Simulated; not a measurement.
One change: `O=CCC(F)(F)F` becomes `[F][GeH2][C](F)(F)F`.

PBE0-D4/def2-TZVP geometries, multiplicity 1. Each molecule was computed in one conformer, which needn't be the lowest.

Scalar relativity is left out up to krypton.

```csv
property,`O=CCC(F)(F)F`
HOMO–LUMO gap (ωB97M-V/def2-TZVPP) / eV,11.51
LUMO energy (ωB97M-V/def2-TZVPP) / eV,0.97
HOMO energy (PBE/def2-TZVPP) / eV,-6.45
"ideal-gas entropy at 298 K and 1 bar (rigid rotor, harmonic PBE0-D4/def2-TZVP) / J/(mol·K)",349
size of the dipole moment (ωB97M-V/def2-TZVPP) / D,1.49
size of the dipole moment (B3LYP/def2-TZVPP) / D,1.49
```

Problem. Give the same properties after the change, and the shifts. (An estimate is asked.)

Solution. Computed: 
```csv
property,`[F][GeH2][C](F)(F)F`,shift
HOMO–LUMO gap (ωB97M-V/def2-TZVPP) / eV,13.18,1.67
LUMO energy (ωB97M-V/def2-TZVPP) / eV,1.37,0.40
HOMO energy (PBE/def2-TZVPP) / eV,-7.97,-1.52
"ideal-gas entropy at 298 K and 1 bar (rigid rotor, harmonic PBE0-D4/def2-TZVP) / J/(mol·K)",360,11
size of the dipole moment (ωB97M-V/def2-TZVPP) / D,2.42,0.93
size of the dipole moment (B3LYP/def2-TZVPP) / D,2.38,0.89
```

With PBE0 the HOMO falls by 1.43 eV and the LUMO rises by 0.85 eV, so the gap widens by about 2.28 eV. PBE moves the HOMO by -1.52 eV and ωB97M-V by -1.27 eV. The zero-point energy changes by -77.8 kJ/mol with -6 modes. Dipoles are sizes alone; their direction can turn. Modes under 60 cm⁻¹, often nearly free rotors, make the harmonic entropy too high.

B3LYP here is the variant with VWN-RPA as its local correlation; programs differ in this.

Positive LUMOs are unbound, so they and the gaps depend on the basis.

Wall-clock times of runs on species here (8 to 10 atoms): PBE0-D4/def2-TZVPP single point (2 runs), 2.5 to 2.8 s each; B97M-V/def2-TZVPP single point (2 runs), 7 to 8.5 s each; wB97M-V/def2-TZVPP single point (2 runs), 10 s each; PBE0-D4/def2-TZVP relaxation (2 runs), 29 to 45 s each; PBE0-D4/def2-TZVP vibrational analysis (2 runs), 2.3 to 2.5 min each. They ran on 4 threads of Arm Neoverse V1 or Arm Neoverse V2. The hosts were shared, so the times are rough. The program was a development build.
